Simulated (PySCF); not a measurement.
From one molecule to another.

First species: C7H11P.
Structure used (GFN2-xTB), in Å, numbered top down from 1:
```xyz
19
C7H11P angstrom
C      2.531   -0.977   -0.231
C      1.353   -0.420   -0.998
P      0.013    0.176   -0.083
C      0.576    1.596    0.930
C     -1.315    0.644   -1.182
C     -2.482    0.130   -0.749
C     -2.386   -0.682    0.438
C     -1.170   -0.673    1.020
H      2.384   -1.999    0.128
H      2.771   -0.344    0.623
H      3.395   -0.989   -0.896
H      0.988   -1.103   -1.770
H      1.259    2.193    0.328
H     -0.285    2.187    1.236
H      1.091    1.232    1.818
H     -1.171    1.261   -2.052
H     -3.426    0.267   -1.254
H     -3.244   -1.215    0.819
H     -0.892   -1.276    1.870
```

Second species: C7H11P.
SMILES: `Cc1cp(C)cc1C`

Levels: PBE0/pcSseg-1 for dipole moment, HOMO energy, LUMO energy and HOMO–LUMO gap; GFN2-xTB for rotational constant A and rotational constant C. Geometries: GFN2-xTB. Each structure is a single optimised conformer of the isolated species, non-relativistic unless stated. Electronic properties by PySCF.

(1) Which has the higher rotational constant C?

(2) Which has the higher rotational constant A?

(3) Which of the two has the higher HOMO–LUMO gap, and by how much?

(4) Which has the higher dipole moment?

(5) Which of the two has the higher LUMO energy, and by how much?

(6) Which of the two has the higher HOMO energy, and by how much?

Answers

(1) The first: 1.218 GHz against 1.041 GHz, a difference of 0.177 GHz.

(2) The first: 3.107 GHz against 2.949 GHz, a difference of 0.158 GHz.

(3) The second: 5.47 eV against 3.05 eV, a difference of 2.42 eV.

(4) The first: 2.42 D against 1.56 D, a difference of 0.86 D.

(5) The second: -0.90 eV against -1.88 eV, a difference of 0.98 eV.

(6) The first: -4.93 eV against -6.37 eV, a difference of 1.44 eV.

On the first: The dipole equals about 8.1 × 10⁻³⁰ C·m (1 D = 3.33564 × 10⁻³⁰ C·m).

On the second: The dipole matches unit charges of opposite sign 0.32 Å apart (1 e·Å = 4.8032 D).

Run times: two timed runs behind this (PBE0/pcSseg-1 NMR shielding; inputs of 19 atoms) needed 36 s of wall time each, on one thread of Arm Neoverse V1. The hosts were shared with other jobs, which can slow a run.
